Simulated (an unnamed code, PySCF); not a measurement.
System: C4H8O, net charge 0, singlet state. SMILES: CC(C)C=O
Coordinates optimised at B3LYP-D3(BJ)/def2-TZVP (unnamed code):
```
C
H 1 1.0995
C 1 1.5109 2 104.88
O 3 1.2031 1 125.47 2 120.13
H 3 1.1127 4 120.29 1 -179.51
C 1 1.5223 2 109.68 3 121.10
H 6 1.0896 1 111.26 2 -60.31
H 6 1.0910 7 108.64 1 -121.80
H 6 1.0910 7 107.43 8 -116.98
C 1 1.5357 2 107.29 3 -115.92
H 10 1.0904 1 110.34 2 -59.88
H 10 1.0919 11 107.93 1 -122.28
H 10 1.0920 11 108.02 12 -116.69
```
Charge 0, spin multiplicity 1.

Wanted: vertical ionisation energy (to the doublet state of charge +1; each state is the SCF solution reached for its spin), in eV. Correlated levels leave the core frozen unless marked. Open shells are spin-unrestricted. Spin-orbit coupling is left out. Non-relativistic. 

| level | program | vertical ionisation energy (eV) |
|---|---|---|
| PBE/def2-TZVPD | unnamed code | 9.45 |
| r2SCAN/def2-TZVPD | unnamed code | 9.49 |
| PBE0/def2-TZVPD | unnamed code | 9.65 |
| RI-MP2/aug-cc-pVTZ | unnamed code | 10.42 |
| CCSD/aug-cc-pVDZ | unnamed code | 9.73 |
| CCSD(T)/aug-cc-pVDZ | unnamed code | 9.77 |

For comparison, minus the highest occupied orbital energy (PySCF): 6.52 eV at TPSSh/def2-TZVPD, 8.95 eV at M06-2X/def2-TZVPD, 11.30 eV at HF/def2-TZVPD.
